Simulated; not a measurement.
Consider the formal hydrolysis of the Si–Cl bond: `CO[SiH](Cl)Cl` + H₂O → `CO[SiH](O)Cl` + HCl.

Isolated molecules relaxed with PBE0-D4/def2-TZVP; ΔE leaves out vibrations. CCSD(T)/CBS adds triple-zeta CCSD(T) − MP2 to the extrapolated MP2 energy (def2 sets, frozen cores). This one scheme is used for every species. DFT in def2-TZVPP. B3LYP here is the variant with VWN-RPA as its local correlation; programs differ in this. One conformer a species, not always the lowest.

```
             level  ΔE (kJ/mol)  difference from CCSD(T)/CBS
            PBE-D4         -0.5                          4.6
           PBE0-D4         -2.0                          3.1
          B3LYP-D4         -8.0                         -2.9
           ωB97X-V         -7.8                         -2.7
               PBE         -2.8                          2.3
            r2SCAN         -7.8                         -2.7
             B3LYP        -12.1                         -7.0
    MP2/def2-TZVPP         -6.1                         -1.0
CCSD(T)/def2-TZVPP        -11.0                         -5.9
     MP2/CBS(def2)         -0.2                          4.9
       CCSD(T)/CBS         -5.1                            0
```

Largest T1 diagnostic among the species: 0.011.

The D4 term adds +4.0 kJ/mol with B3LYP and +2.2 kJ/mol with PBE0; it sums over pairs of atoms, weighted by their polarisabilities, and B3LYP, whose exchange is more repulsive, gets the larger term. In def2-TZVPP, CCSD(T) changes the Hartree–Fock value by +6.8 kJ/mol (the triples alone add +1.8 kJ/mol) and MP2 changes it by +11.8 kJ/mol.

CCSD(T)/CBS has its own doubt, a few kJ/mol and more with outer-core shells, so smaller differences from it don't rank the levels.

Wall-clock times of runs on species here (2 to 10 atoms): PBE-D4/def2-TZVPP single point (4 runs), 0.25 to 3 s each on 2 to 4 threads; PBE0-D4/def2-TZVPP single point (4 runs), 0.2 to 4.4 s each on 2 to 4 threads; B3LYP-D4/def2-TZVPP single point (4 runs), 0.25 to 6.5 s each on 2 to 4 threads; PBE0-D4/def2-TZVP relaxation (4 runs), 0.65 to 45 s each on 2 to 4 threads, plus one NVIDIA H100 GPU for one of the runs. They ran on AMD EPYC 7R13 or Arm Neoverse V1 (where recorded). Some hosts and some GPUs were shared, and the program was a development build.
